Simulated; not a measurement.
Program: an electronic-structure code.

The input (input.yaml):

```yaml
crystal:
  periodic: [false, false, false]
  atoms:
    - { symbol: O, position_ang: [-0.121903, 1.501635, -0.97088] }
    - { symbol: P, position_ang: [0.777039, 0.103417, -0.950975] }
    - { symbol: O, position_ang: [1.899725, 0.416044, 0.214479] }
    - { symbol: Ge, position_ang: [-0.789902, -1.046013, 0.354888] }
    - { symbol: H, position_ang: [0.149249, 2.084935, -1.678582] }
    - { symbol: H, position_ang: [1.543532, 0.764634, 1.033404] }
    - { symbol: H, position_ang: [-2.129386, -1.171442, -0.374185] }
    - { symbol: H, position_ang: [-0.259764, -2.442984, 0.695419] }
    - { symbol: H, position_ang: [-0.98009, -0.256425, 1.659231] }
basis:
  gaussian: { orbitals: def2-SVP }
hamiltonian:
  xc: { name: BHLYP }
  dispersion: d4
neb:
  order_check: false
  images: 5
  f_tol: 0.03
  max_iterations: 8
  initial_path: idpp
  final_atoms:
    - { symbol: O, position_ang: [0.1085524, 1.76439778, -0.29311954] }
    - { symbol: P, position_ang: [0.35839623, 0.34664968, -1.12358584] }
    - { symbol: O, position_ang: [1.85685778, -0.11050126, -0.61143868] }
    - { symbol: Ge, position_ang: [-0.93224911, -0.91174925, 0.37038484] }
    - { symbol: H, position_ang: [0.30288508, 2.52974033, -0.83265573] }
    - { symbol: H, position_ang: [1.98157962, -0.09019218, 0.33885859] }
    - { symbol: H, position_ang: [-0.88376373, -2.39312468, -0.01881376] }
    - { symbol: H, position_ang: [-0.31798497, -0.74739111, 1.76934147] }
    - { symbol: H, position_ang: [3.61422671, 5.56597169, 6.38382766] }
```

Run as:

```bash
$ dft run input.yaml --threads 2 --pin off --max-ram 3072MiB --backend cpu --events-out ev --progress --plain --runs-dir out
```

Is this a sound run?

One atom of the last end point was typed 6 Å (or 6 cell lengths) along each axis away from where it belongs. The program accepted the input, but its numbers aren't properties of this system. It did not converge within its limit.

```
NEB end point (image 0): max|allowed force component| = 7.020e-3 eV/Å (the criterion of neb.relax_end_points is 1.000e-2)
WARN: NEB end point (image 6): max|allowed force component| = 5.019e-1 eV/Å (the criterion of neb.relax_end_points is 1.000e-2). That is over neb.f_tol: it is no minimum, so the barrier can be far off. Relax it first
NEB iter   1: max|band force component| = 1.075e0 eV/Å  barrier→ = 6.8248 eV  barrier← = 0.0148 eV  Δτ_max = 0.1995 Å  (302 SCF iters)
NEB iter   2: max|band force component| = 1.009e0 eV/Å  barrier→ = 6.8100 eV  barrier← = 0.0000 eV  Δτ_max = 0.1053 Å  (178 SCF iters)
NEB iter   3: max|band force component| = 5.885e-1 eV/Å  barrier→ = 6.8100 eV  barrier← = 0.0000 eV  Δτ_max = 0.0857 Å  (174 SCF iters)
NEB iter   4: max|band force component| = 3.272e-1 eV/Å  barrier→ = 6.6903 eV  barrier← = -0.1198 eV  CI = image 5  Δτ_max = 0.0803 Å  (174 SCF iters)
NEB iter   5: max|band force component| = 1.583e-1 eV/Å  barrier→ = 6.6838 eV  barrier← = -0.1262 eV  CI = image 5  Δτ_max = 0.0649 Å  (172 SCF iters)
NEB iter   6: max|band force component| = 1.311e-1 eV/Å  barrier→ = 6.6779 eV  barrier← = -0.1322 eV  CI = image 5  Δτ_max = 0.0324 Å  (176 SCF iters)
NEB iter   7: max|band force component| = 1.187e-1 eV/Å  barrier→ = 6.6755 eV  barrier← = -0.1346 eV  CI = image 5  Δτ_max = 0.0648 Å  (149 SCF iters)
NEB iter   8: max|band force component| = 9.669e-2 eV/Å  barrier→ = 6.6706 eV  barrier← = -0.1394 eV  CI = image 5  Δτ_max = 0.1297 Å  (168 SCF iters)
Error: NEB band did not converge after 8 iterations: max|band force component| = 9.67e-2 eV/Å (threshold 3.0e-2); raise `neb.max_iterations` in a new run, which can start from the last band evaluated (`neb.initial_path`, with `crystal.atoms` and `neb.final_atoms` set to its first and last images), …
```

Timing: the BHLYP-D4/def2-SVP path search behind this (9 atoms in its input) lasted 89 s of wall time on 2 threads of Arm Neoverse V2, with a peak memory of 0.24 GiB. The host was shared with other jobs. The program was a development build.
